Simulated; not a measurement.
# Nudged elastic band run: C2H5BOS

Input file:

```yaml
crystal:
  periodic: [false, false, false]
  atoms:
    - { symbol: C, position_ang: [-0.828195, -1.030054, -1.974152] }
    - { symbol: C, position_ang: [-0.567349, -0.526163, -0.781035] }
    - { symbol: S, position_ang: [0.960944, 0.278656, -0.382597] }
    - { symbol: B, position_ang: [0.720528, 0.76047, 1.351613] }
    - { symbol: O, position_ang: [1.727309, 1.407543, 1.957705] }
    - { symbol: H, position_ang: [-1.776825, -1.513803, -2.168509] }
    - { symbol: H, position_ang: [-0.118564, -0.981314, -2.79093] }
    - { symbol: H, position_ang: [-1.29588, -0.588958, 0.017812] }
    - { symbol: H, position_ang: [-0.306499, 0.500463, 1.915339] }
    - { symbol: H, position_ang: [1.56763, 1.642059, 2.857755] }
basis:
  gaussian: { orbitals: def2-SVP }
hamiltonian:
  xc: hf
neb:
  order_check: false
  images: 5
  f_tol: 0.5
  max_iterations: 60
  initial_path: idpp
  final_atoms:
    - { symbol: C, position_ang: [-0.73737535, -0.98465289, -1.95711674] }
    - { symbol: C, position_ang: [-0.58950619, -0.51881938, -0.72999013] }
    - { symbol: S, position_ang: [0.8769523, 0.31090351, -0.17995463] }
    - { symbol: B, position_ang: [0.49442048, 0.72942314, 1.55414413] }
    - { symbol: O, position_ang: [1.38400101, 1.37951956, 2.31794361] }
    - { symbol: H, position_ang: [-1.65346633, -1.4848135, -2.24374163] }
    - { symbol: H, position_ang: [0.03337672, -0.88715604, -2.71163969] }
    - { symbol: H, position_ang: [-1.37368093, -0.62765865, 0.00853305] }
    - { symbol: H, position_ang: [-0.55991208, 0.42480918, 2.02885071] }
    - { symbol: H, position_ang: [2.20828938, 1.60734408, 1.91597233] }
```

Command:

```bash
$ dft run input.yaml --threads 1 --pin off --max-ram 2048MiB --backend cpu --events-out ev --progress --plain --runs-dir out
```

Output, in part (warnings, iteration lines, the closing report on the highest movable image, with atoms numbered from 0):

```
NEB end point (image 0): max|allowed force component| = 2.591e-3 eV/Å (the criterion of neb.relax_end_points is 1.000e-1)
NEB end point (image 6): max|allowed force component| = 1.212e-2 eV/Å (the criterion of neb.relax_end_points is 1.000e-1)
NEB iter   1: max|band force component| = 1.240e0 eV/Å  barrier→ = 0.7438 eV  barrier← = 0.7432 eV  Δτ_max = 0.1068 Å  (250 SCF iters)
NEB iter   2: max|band force component| = 7.757e-1 eV/Å  barrier→ = 0.6595 eV  barrier← = 0.6589 eV  Δτ_max = 0.0631 Å  (170 SCF iters)
NEB iter   3: max|band force component| = 3.232e-1 eV/Å  barrier→ = 0.6456 eV  barrier← = 0.6450 eV  CI = image 3  Δτ_max = 0.0000 Å  (356 SCF iters)
Total energy: -15659.91159302 eV, -575.4911363743 hartree
Atom 0 at    -0.718148    -1.006171    -2.039602 Å, force    -0.022529     0.012263     0.008856 eV/Å
Atom 1 at    -0.572892    -0.538442    -0.812313 Å, force     0.059470     0.022970     0.020230 eV/Å
Atom 2 at     0.890084     0.293664    -0.256083 Å, force    -0.074103    -0.027873    -0.079178 eV/Å
Atom 3 at     0.505589     0.719509     1.479911 Å, force    -0.018360    -0.114624     0.052368 eV/Å
Atom 4 at     1.425243     1.348816     2.177648 Å, force     0.108774     0.069040    -0.025272 eV/Å
Atom 5 at    -1.633038    -1.507671    -2.327786 Å, force     0.001953    -0.010421    -0.011939 eV/Å
Atom 6 at     0.053995    -0.906109    -2.792479 Å, force    -0.000614    -0.005454    -0.000997 eV/Å
Atom 7 at    -1.362037    -0.652053    -0.079315 Å, force    -0.005650     0.005111     0.009328 eV/Å
Atom 8 at    -0.553738     0.399613     1.950943 Å, force    -0.005983     0.030628    -0.051095 eV/Å
Atom 9 at     2.048040     1.797743     2.702076 Å, force    -0.042957     0.018358     0.077699 eV/Å
Dipole moment:     0.056451     0.152762     0.365234 e Å
```

The run converged. The threshold of 0.5 eV/Å is loose, so the images may lie well off the minimum-energy path. Another band between the same ends (5 images) ends at a top of the same energy, where a vibrational analysis finds 2 clearly imaginary modes.

Final band (atoms are numbered from 1 in the order of the input):

```csv
image,path coordinate (Å),energy (kcal/mol),angle B4–O5–H10 (°)
0,0.00,0.0,115
1,0.30,1.2,123
2,0.60,7.8,145
3,0.90,14.9,177
4,1.20,8.4,149
5,1.50,1.5,126
6,1.81,0.0,117
```

Run time: 54 s on 1 thread of Intel(R) Xeon(R) Processor @ 2.70GHz, on a shared host, peak memory 0.19 GiB.
